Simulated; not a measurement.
A set of 12 reactions (ligand exchange), with CCSD(T)/CBS values in kJ/mol:

```csv
reaction,ΔE
`C=[C]([SiH3])[GeH3]` + `NBS` → `NB[S][GeH3]` + `C=C[SiH3]`,-50.5
`CO[SiH]([SiH3])Cl` + `OC(O)=[Se]` → `OC(=[Se])O[SiH3]` + `CO[SiH2]Cl`,-88.4
`[CH3][Ge][O][SiH3]` + `[NH2][SnH3]` → `[SiH3][NH][SnH3]` + `[CH3][Ge][OH]`,39.4
`[CH3][Nb](=[O])([OH])[OH]` + NH₃ → `[CH3][Nb]([NH2])(=[O])[OH]` + H₂O,43.8
`CO[SiH]([SiH3])Cl` + CH₃OH → `CO[SiH](Cl)OC` + SiH₄,-118.0
`C[SiH2][CH2][GeH3]` + HBr → `C[SiH2]Br` + `[CH3][GeH3]`,-95.9
`N[SiH](O)S` + CH₃OH → `CO[SiH](O)S` + NH₃,-47.2
`[OH][GeH2][SH]` + `SS` → `[OH][GeH2][S]S` + H₂S,-2.5
`C=[C]([SiH3])[GeH3]` + `N[SiH2][SiH3]` → `[SiH3][SiH2][NH][GeH3]` + `C=C[SiH3]`,-16.1
`O[SiH]([AlH2])S` + `CCCS` → `CCC[S][AlH2]` + `O[SiH2]S`,-116.9
`[BH2][SbH][TeH]` + `[SiH3][GaH][SH]` → `B[S][GaH][SiH3]` + `[SbH2][TeH]`,-65.5
`C[SiH](N)[SeH]` + H₂Te → `C[SiH](N)[TeH]` + H₂Se,3.5
```

Program: an electronic-structure code. Geometries: PBE0-D4/def2-TZVP. ΔE: electronic, gas phase. CCSD(T)/CBS is the MP2 limit (def2-TZVPP, def2-QZVPP) plus CCSD(T) − MP2 in def2-TZVPP, frozen cores. This one scheme is used for every species. DFT in def2-TZVPP. B3LYP here is the variant with VWN-RPA as its local correlation; programs differ in this. Elements past krypton have def2 core potentials. For Br, Ga, Ge, Nb, Sb, Se, Sn, Te outer-core shells are correlated without core-valence functions, which leaves a few kJ/mol of doubt a bond. Scalar relativity is left out up to krypton. Each species was taken in one conformer, which may not be the lowest. Close contacts that the SMILES don't draw, and that count in the energies: S···Al 2.49 Å in `O[SiH]([AlH2])S`.

**Question.** Give the mean, mean absolute and largest difference (level minus CCSD(T)/CBS, kJ/mol) for: r2SCAN-D4, ωB97M-V, B2PLYP, PBE0, B3LYP, HF/def2-TZVPP, MP2/def2-TZVPP, SCS-MP2/def2-TZVPP, CCSD/def2-TZVPP, MP2/def2-QZVPP, SCS-MP2/def2-QZVPP, HF/CBS(def2), MP2/CBS(def2), CCSD/CBS(def2). (An estimate is asked.)

**Answer.** The calculation gave: 
```csv
level,mean,mean absolute,largest
r2SCAN-D4,1.8,4.3,10.6
ωB97M-V,-0.1,2.9,-7.8
B2PLYP,-0.7,3.7,7.0
PBE0,4.4,7.3,20.4
B3LYP,0.9,5.0,9.0
HF/def2-TZVPP,-5.7,12.1,-28.6
MP2/def2-TZVPP,-2.1,2.5,-8.8
SCS-MP2/def2-TZVPP,-2.4,4.1,-10.6
CCSD/def2-TZVPP,0.1,2.4,-4.6
MP2/def2-QZVPP,-2.6,2.8,-9.0
SCS-MP2/def2-QZVPP,-2.9,3.9,-10.7
HF/CBS(def2),-6.2,12.6,-29.4
MP2/CBS(def2),-2.7,3.2,-8.9
CCSD/CBS(def2),-0.5,1.6,-4.2
```

The largest T1 diagnostic in the set is 0.022, for `[CH3][Nb](=[O])([OH])[OH]` (customary mark 0.02).

CCSD(T)/CBS is a level of theory with its own doubt, and the functionals carry their triple-zeta basis error, so these figures describe this set and don't rank the functionals.

Wall-clock times of runs on species here (2 to 14 atoms): PBE0-D4/def2-TZVPP single point (43 runs), 0.2 to 14 s each on 2 to 4 threads, plus one NVIDIA H100 GPU for 2 of the runs; CCSD(T)/def2-QZVPP single point (11 runs), 1.4 to 87 s each on 2 threads, plus one NVIDIA H100 GPU for 2 of the runs; MP2/def2-QZVPP single point (32 runs), 6 to 44 s each on 2 to 4 threads, plus one NVIDIA H100 GPU for 4 of the runs; PBE0-D4/def2-TZVP vibrational analysis (33 runs), 0.8 s to 7.9 min each on 2 to 4 threads, plus one NVIDIA H100 GPU for one of the runs. They ran on various AMD EPYC, Arm Neoverse and Intel Xeon processors (where recorded). Some hosts and some GPUs were shared with other jobs. The program was a development build.
